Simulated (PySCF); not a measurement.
Species: Ga(PH3)Et3, C₆H₁₈GaP.
Bonds: Ga1–P2, Ga1–C6, Ga1–C13, Ga1–C20, C6–C7, C13–C14, C20–C21. Hydrogens: H3, H4, H5 on P2; H8, H9 on C6; H10, H11, H12 on C7; H15, H16 on C13; H17, H18, H19 on C14; H22, H23 on C20; H24, H25, H26 on C21.

Computed with PBE0-D3(BJ)/def2-SVP geometry optimisation, gas phase in PySCF 2.14.0.

(1) How far are the bound atoms from Ga1?

(2) List the angles at Ga1.

(3) Describe the arrangement about Ga1 in numbers.

(4) What are the other bond lengths?

(5) Give some angles away from the centre.

(6) What are the rotational constants (commonest isotopes, rigid rotor)?

Answers

(1) 4 atoms: C20 1.999 Å, C13 1.999 Å, C6 2.000 Å, P2 2.635 Å. The nearest atom not counted as bound is H23, at 2.55 Å (others tie with it).

(2) 
| angle | degrees | distance of the outer atoms (Å) |
| --- | --- | --- |
| C6–Ga1–C13 | 118.9 | 3.44 |
| C6–Ga1–C20 | 118.8 | 3.44 |
| C13–Ga1–C20 | 118.6 | 3.44 |
| P2–Ga1–C20 | 96.6 | 3.49 |
| P2–Ga1–C6 | 96.4 | 3.48 |
| P2–Ga1–C13 | 96.4 | 3.48 |

(3) Angles from 96.4° to 118.9°; τ4 = (360° − α − β)/141° = 0.87 with α and β the two widest (0 for a square, 1 for a tetrahedron).

(4) P2–H3, P2–H4, P2–H5 1.420 Å; C6–C7, C13–C14, C20–C21 1.525 Å; C6–H8 and 5 like bonds 1.105 Å; C7–H10 and 8 like bonds 1.104 Å.

(5) Ga1–C6–C7 114.9°.

(6) A = 982.5, B = 979.4, C = 845.2 MHz: an oblate symmetric top.

Point group: C3 (tolerance 0.08 Å). Charge 0, singlet. Stationary, but not proved a minimum.

One conformer stands for the species.

The PBE0-D3(BJ)/def2-SVP geometry optimisation behind this (26 atoms in its input) took 8.3 min on 2 threads of Intel Xeon Platinum 8259CL, with a peak memory of 1.3 GiB. The host was shared, so the time is rough.
